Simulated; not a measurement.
`C[O][Ti]([SH])([Cl])[Cl]` and `C[O][Ti]([F])([SH])[Cl]` differ in one atom or group.

PBE0-D4/def2-TZVP geometries, multiplicity 1. Each molecule was computed in one conformer, which needn't be the lowest.

Scalar relativity is left out up to krypton.

```
                                          property  `C[O][Ti]([SH])([Cl])[Cl]`
    size of the dipole moment (PBE/def2-TZVPP) / D                        2.98
             HOMO–LUMO gap (B3LYP/def2-TZVPP) / eV                        4.67
           HOMO–LUMO gap (ωB97M-V/def2-TZVPP) / eV                        9.41
                LUMO energy (PBE0/def2-TZVPP) / eV                       -2.66
size of the dipole moment (ωB97M-V/def2-TZVPP) / D                        2.91
                 HOMO energy (PBE/def2-TZVPP) / eV                       -6.60
```

Q: Give the same properties after the change, and the shifts. (Best estimate.)

A: Computed: 
```tsv
property	`C[O][Ti]([F])([SH])[Cl]`	shift
size of the dipole moment (PBE/def2-TZVPP) / D	2.91	-0.07
HOMO–LUMO gap (B3LYP/def2-TZVPP) / eV	4.82	0.15
HOMO–LUMO gap (ωB97M-V/def2-TZVPP) / eV	9.57	0.16
LUMO energy (PBE0/def2-TZVPP) / eV	-2.50	0.16
size of the dipole moment (ωB97M-V/def2-TZVPP) / D	2.86	-0.05
HOMO energy (PBE/def2-TZVPP) / eV	-6.57	0.03
```

Dipoles are sizes alone; their direction can turn.

B3LYP here is the variant with VWN-RPA as its local correlation; programs differ in this.

Wall times of runs on species here (10 atoms): PBE0-D4/def2-TZVPP single point (2 runs), 3.3 to 5.5 s each; wB97M-V/def2-TZVPP single point (2 runs), 7 to 12 s each; PBE0-D4/def2-TZVP relaxation (2 runs), 42 s to 1.7 min each. They ran on one NVIDIA H100 GPU, with 2 threads of AMD EPYC 7R13. The hosts and some GPUs were shared with other jobs. The program was a development build.
